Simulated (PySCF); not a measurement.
# How methods differ on the ionisation energy of At⁴⁷⁺

At⁴⁷⁺ [Kr] 4d2 (3F) → At⁴⁸⁺ [Kr] 4d1 (2D), as a difference of total energies. All numbers are calculated (PySCF 2.14, the spin-free X2C one-electron Hamiltonian (Gaussian nucleus), in an uncontracted even-tempered set (18 s from 5.9 bohr⁻², ratio 2.5; 14 p from 7.6 bohr⁻², ratio 2.5; 8 d from 7.6 bohr⁻², ratio 2.5; 4 f from 31 bohr⁻², ratio 2.7; 3 g from 47 bohr⁻², ratio 2.7)). Correlated levels: outer shells: [Ar] 3d10 frozen; virtual orbitals above 40 to 60 times the deepest correlated orbital energy dropped. The calculations carry no spin-orbit coupling.

| method | ionisation energy (eV) |
| --- | --- |
| UHF | 2489.3 |
| LDA | 2490.6 |
| PBE | 2491.0 |
| PBE0 | 2491.0 |
| r2SCAN | 2490.9 |
| MP2 (outer shells) | 2489.0 |
| SCS-MP2 (outer shells) | 2489.0 |

Spin-orbit coupling is strong in these open shells (close to jj coupling). The scalar numbers leave it out and a first-order estimate fails, so it can dominate the gap to the real levels.

Breit and QED terms and the two-electron picture change are absent.

For comparison: 2510 ± 4 eV (theoretical estimate listed by NIST; NIST Atomic Spectra Database, ionization energies).
